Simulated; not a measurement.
Removal energies from the francium ion Fr3+, [Hg] 6p4, by Delta-SCF beside the eigenvalue of the level emptied. All-electron calculation, scalar-relativistic Kohn-Sham, r2SCAN, spin-polarised, spherical densities, finite nucleus; meta-GGA in the generalised Kohn-Sham scheme; Fermi nuclear charge, rms radius of each element as measured or else 0.836 A^(1/3) + 0.57 fm. Program: a radial shooting solver on a logarithmic mesh with Libxc functionals. Open shells are filled with parallel spins first.

[
 {"removed from": "6p", "final configuration": "[Hg] 6p3", "Delta-SCF (eV)": "40.316", "-eigenvalue (eV)": "35.792"},
 {"removed from": "6s", "final configuration": "[Xe] 4f14 5d10 6s1 6p4", "Delta-SCF (eV)": "59.479", "-eigenvalue (eV)": "54.141"},
 {"removed from": "5d", "final configuration": "[Xe] 4f14 5d9 6s2 6p4", "Delta-SCF (eV)": "94.898", "-eigenvalue (eV)": "86.417"},
 {"removed from": "5p", "final configuration": "[Kr] 4d10 4f14 5s2 5p5 5d10 6s2 6p4", "Delta-SCF (eV)": "183.97", "-eigenvalue (eV)": "174.46"}
]

Run times: 5 timed runs behind this needed 0.28 to 0.29 s of wall time each (median 0.29 s), on one thread (processor not recorded).
